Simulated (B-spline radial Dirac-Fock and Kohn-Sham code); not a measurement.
ΔSCF core binding energies without Breit or QED terms, calculated with a radial atomic solver.

A sound run for neutral seaborgium in the configuration [Rn] 5f14 6d4 7s2 (predicted ground configuration): The ground state converged in 12 iterations, with total energy -40723.70848 Ha, virial ratio 1.74211 and highest orbital energy -6.99 eV. ΔSCF binding energies: K (1s) 165970.6 eV, L3 (2p3/2) 24017.3 eV, M5 (3d5/2) 5310.1 eV.

A second run, with one unsound setting: The ground state had not converged after 60 iterations, with total energy -40723.26861 Ha, virial ratio 1.74426 and highest orbital energy -9.03 eV. ΔSCF binding energies: K (1s) 165962.4 eV, L3 (2p3/2) 24008.8 eV, M5 (3d5/2) 5301.2 eV (not all states converged, so these are not final).

```
iter   energy (Ha)        error
   1   -40718.21030596  6.86e+00
   2   -40722.25332928  4.27e-01
   3   -40722.28417543  4.24e-01
   4   -40722.31431947  4.20e-01
   5   -40722.34377899  4.17e-01
   6   -40722.37257111  4.14e-01
   7   -40722.40071245  4.10e-01
   8   -40722.42821916  4.07e-01
   9   -40722.45510692  4.04e-01
  17   -40722.64967029  3.80e-01
  25   -40722.81238110  3.58e-01
  33   -40722.94880629  3.37e-01
  41   -40723.06345329  3.18e-01
  49   -40723.15999494  3.00e-01
  57   -40723.24144006  2.83e-01
  60   -40723.26860994  2.77e-01
```

Question: Which fault fits the second run best?
A. box too small
B. too few quadrature points
C. spline order too low
D. damping too heavy

Answer: D. The input had damp = 0.995; ndamp = 100: damp is so close to 1 that the orbitals hardly move in each step.
